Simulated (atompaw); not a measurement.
**PBE PAW (atompaw) dataset for tellurium, scalar-relativistic all-electron reference.**

The input file (atompaw 4.2.0.5):

```
Te 52
GGA-PBE scalarrelativistic loggrid 1500 logderivrange -11 5 401
5 5 4 0 0 0
5 1 3.75
0 0 0
c
c
c
c
v
c
c
v
v
c
v
2
1.75 1.65 1.35 1.60
y
0.4
n
n
y
-1.05
n
custom rrkj gramschmidtortho besselshape
bessel
1.75
1.75
1.55
1.75
1.75
1.75
PWSCFOUT
UPFDX 0.0125d0 UPFXMIN -7.d0 UPFZMESH 52.d0
END
```

Command:

```bash
atompaw < Te.input > Te.log
```

Resulting log (summary file):

```
Completed calculations for Te (AE)

 Exchange-correlation type: GGA, Perdew-Burke-Ernzerhof

 Radial integration grid is logarithmic
 r0 =   1.6774151E-04 h =   8.7225585E-03   n =      1500 rmax =   8.0000000E+01

 Scalar relativistic calculation

 AEatom converged in  34 iterations
   nz     =  52.00
   delta  =       1.158297380730E-14

 All Electron Orbital energies:
  n  l      occupancy      energy
  1  0      2.0000000E+00 -2.3248680E+03
  2  0      2.0000000E+00 -3.5664990E+02
  3  0      2.0000000E+00 -7.1099878E+01
  4  0      2.0000000E+00 -1.2238081E+01
  5  0      2.0000000E+00 -1.2557638E+00
  2  1      6.0000000E+00 -3.2016893E+02
  3  1      6.0000000E+00 -5.9242628E+01
  4  1      6.0000000E+00 -8.5646708E+00
  5  1      3.7500000E+00 -5.7220529E-01
  3  2      1.0000000E+01 -4.1319311E+01
  4  2      1.0000000E+01 -3.2168873E+00

 Total energy
   Total                    :   -13588.83722210213818

 ---
 Completed calculations for Te (SC)

 Exchange-correlation type: GGA, Perdew-Burke-Ernzerhof

 Radial integration grid is logarithmic
 r0 =   1.6774151E-04 h =   8.7225585E-03   n =      1500 rmax =   8.0000000E+01

 Scalar relativistic calculation

 SCatom converged in   6 iterations
   nz     =  52.00
   delta  =       8.676682206211E-17

 Valence Electron Orbital energies:
  n  l      occupancy      energy
   5  0      2.0000000E+00 -1.2557638E+00
   4  1      6.0000000E+00 -8.5646708E+00
   5  1      3.7500000E+00 -5.7220530E-01
   4  2      1.0000000E+01 -3.2168873E+00

 Total energy
   Total                    :   -13588.83722211485838
   Valence                  :     -734.78793590083058

 PAW parameters:
       lmax =            2
         rc =    1.7532171187566057
        irc =         1062
   rc_shape =    1.6638130102330786
    rc_vloc =    1.3613416489803940
    rc_core =    1.6067574612453746
   Vloc: truncated form - Vps(r)=A.sin(qr)/r for r<rc
   Projector type: RRKJ pseudization + Gram-Schmidt ortho.
   Bessel compensation charge shape zeroed at   1.6638E+00

 Number of basis functions     6
 No.   n  nodes  l      Energy         Cp coeff         Occ
  1    5    4    0   -0.1255764E+01  0.1000000E+01  0.2000000E+01
  2  999    5    0    0.4000000E+00  0.6932891E-02  0.0000000E+00
  3    4    2    1   -0.8564671E+01  0.1000000E+01  0.6000000E+01
  4    5    3    1   -0.5722053E+00  0.4708423E+00  0.3750000E+01
  5    4    1    2   -0.3216887E+01  0.1000000E+01  0.1000000E+02
  6  999    2    2   -0.1050000E+01  0.6046565E+00  0.0000000E+00

 Eigenvalues of overlap operator (in the basis of projectors):
    1        8.39234341E-02
    2        9.85231808E-01
    3        1.20907163E+00
    4        2.78209654E+00
    5        6.19018001E+00
    6        4.24454190E+01

 Orbital leakage outside PAW augmentation regions
   orb  is_core?  %out_of_sphere
   1 0    T           0.00
   2 0    T          -0.00
   3 0    T           0.00
   4 0    T           0.21
   5 0    F          65.09
   2 1    T           0.00
   3 1    T           0.00
   4 1    F           0.63
   5 1    F          82.82
   3 2    T           0.00
   4 2    F           4.28

 Summary of PAW energies
   Total valence energy     :   -734.78797451688683
   Smooth energy            :    113.18043068425084
   One center               :   -847.96840520113767
   Smooth kinetic           :     62.32625728656656
   Vloc energy              :     14.52606486362981
   Smooth exch-corr         :    -15.47613742133655
   One-center xc            :   -335.43318474282802
```

The run took about 3 s on one core of a shared server CPU.
